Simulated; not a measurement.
Program: an electronic-structure code. Geometries: PBE0-D4/def2-TZVP. ΔE: electronic, gas phase. CBS: MP2 limit from def2 TZ/QZ plus the TZ coupled-cluster correction, frozen cores. This one scheme is used for every species. DFT in def2-TZVPP. def2 core potentials past Kr. For In outer-core shells are correlated without core-valence functions, which leaves a few kJ/mol of doubt a bond.

`[InH2][B]1CN1` + CH₄ → `CB1CN1` + `[InH3]`  (formal exchange of groups at a B–In bond)

`[InH2][B]1CN1`:

Z-matrix (Å, degrees):
```
C
B 1 1.586
N 1 1.450 2 52.4
H 1 1.089 2 120.9 3 102.1
H 1 1.089 2 120.9 3 -102.1
In 2 2.215 1 152.4 3 -179.9
H 3 1.003 1 135.7 2 179.9
H 6 1.729 2 122.0 1 88.5
H 6 1.729 2 122.0 1 -88.9
```

CH₄:

```xyz
5

C     0.000    0.000    0.000
H     0.344    0.665    0.792
H    -0.651    0.550   -0.679
H    -0.551   -0.832    0.438
H     0.859   -0.383   -0.551
```

`CB1CN1`:

Cartesian coordinates in Å:
```
C 1.294 0.114 -0.934
B 0.046 0.072 -0.020
C -1.123 -0.663 0.717
N -0.820 0.774 0.737
H 2.081 -0.529 -0.528
H 1.052 -0.291 -1.922
H 1.701 1.119 -1.063
H -2.032 -0.962 0.193
H -0.963 -1.208 1.647
H -1.236 1.575 1.173
```

`[InH3]`:

Cartesian coordinates in Å:
```
In 0.000 0.000 0.000
H 1.191 1.225 0.232
H 0.452 -1.663 0.049
H -1.644 0.438 -0.281
```

```
         level  ΔE (kJ/mol)
     revPBE-D4          9.9
       BLYP-D4          9.8
      BHLYP-D4          5.1
  CAM-B3LYP-D4          3.2
       r2SCAN0          6.4
   HF/def2-SVP         -5.1
MP2/def2-TZVPP         18.0
  HF/CBS(def2)         -2.8
```

What does CCSD(T)/CBS give? (An estimate is asked.)

The program gave: +15.6 kJ/mol. The listed levels differ from it by -5.7, -5.8, -10.5, -12.4, -9.2, -20.7, 2.4, -18.4 kJ/mol.

Largest T1 diagnostic among the species: 0.015.

Leaving LDA and LC-ωPBE aside and taking each functional with its dispersion term where it has one, the values, not all of them listed here, spread over 15.3 kJ/mol, from B97M-V to PBE-D4. LDA lies −7.0 kJ/mol from PBE without D4. From BLYP to BHLYP (50 % exact exchange), in def2-TZVPP and without D4, ΔE moves by −7.2 kJ/mol.

CCSD(T)/CBS has its own doubt, a few kJ/mol and more with outer-core shells, so smaller differences from it don't rank the levels.

Wall-clock times of runs on species here (4 to 10 atoms): revPBE-D4/def2-TZVPP single point (4 runs), 0.25 to 2.4 s each; PBE0-D4/def2-TZVPP single point (4 runs), 0.25 to 3.1 s each; BHLYP-D4/def2-TZVPP single point (4 runs), 0.25 to 3.5 s each; B3LYP-D4/def2-TZVPP single point (4 runs), 0.4 to 5.5 s each; PBE0-D4/def2-TZVP relaxation (4 runs), 0.85 to 55 s each; PBE0-D4/def2-TZVP vibrational analysis (4 runs), 1.7 s to 2.4 min each. They ran on 2 threads of Arm Neoverse V1 or Arm Neoverse V2 (where recorded). Some hosts were shared, so the times are rough. The program was a development build.
